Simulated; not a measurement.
Cu(CNMe)H (C₂H₄CuN), 8 atoms. Hardware: 2 threads of Arm Neoverse N1 on a shared host.

Correlated methods freeze 12 core orbitals.

(1) How many basis functions does each of these runs have, and roughly what does it cost? PBE0-D4/def2-TZVP, charge 0 singlet, energy, from earlier orbitals; r2SCAN0-D4/def2-TZVP, charge 0 singlet, energy, from earlier orbitals; PBE0-D4/def2-SVP, charge 0 singlet, energy, from earlier orbitals; PBE0-D4/def2-SVP, charge 0 singlet, energy with a search over starts; CCSD(T)/def2-TZVP, charge 0 singlet, energy, from earlier orbitals; PBE0-D4/def2-SVP, charge 0 singlet, relaxation, 4 steps; PBE-D4/def2-SVP, charge 0 singlet, energy, from earlier orbitals; PBE-D4/def2-TZVP, charge 0 singlet, energy and forces, from earlier orbitals; HF/STO-3G, charge 0 singlet, energy; revPBE-D4/def2-TZVP, charge 0 singlet, energy, from earlier orbitals; B2PLYP/def2-TZVP, charge 0 singlet, energy, from earlier orbitals; r2SCAN-D4/def2-TZVP, charge 0 singlet, energy, from earlier orbitals.

Answers

(1) Other jobs shared the machine, so times can vary by a factor of up to 3. A dash marks memory too small to be measured apart from the calling script's.

```tsv
run	functions	fitting or Cholesky vectors	wall time	peak host memory (GiB)
PBE-D4/def2-SVP, charge 0 singlet, energy, from earlier orbitals	93	1104	2.1 s	–
PBE0-D4/def2-SVP, charge 0 singlet, energy, from earlier orbitals	93	991	2.8 s	–
PBE0-D4/def2-SVP, charge 0 singlet, energy with a search over starts	93	991	3 s	–
HF/STO-3G, charge 0 singlet, energy	37	417	3.7 s	–
revPBE-D4/def2-TZVP, charge 0 singlet, energy, from earlier orbitals	162	1144	3.8 s	–
PBE-D4/def2-TZVP, charge 0 singlet, energy and forces, from earlier orbitals	162	1144	4.8 s	–
PBE0-D4/def2-TZVP, charge 0 singlet, energy, from earlier orbitals	162	1233	6 s	–
r2SCAN-D4/def2-TZVP, charge 0 singlet, energy, from earlier orbitals	162	1144	8 s	–
B2PLYP/def2-TZVP, charge 0 singlet, energy, from earlier orbitals	162	1262	8.5 s	–
r2SCAN0-D4/def2-TZVP, charge 0 singlet, energy, from earlier orbitals	162	1233	9 s	–
PBE0-D4/def2-SVP, charge 0 singlet, relaxation, 4 steps	93	1083	20 s	–
CCSD(T)/def2-TZVP, charge 0 singlet, energy, from earlier orbitals	162	1262	77 s	1.3
```
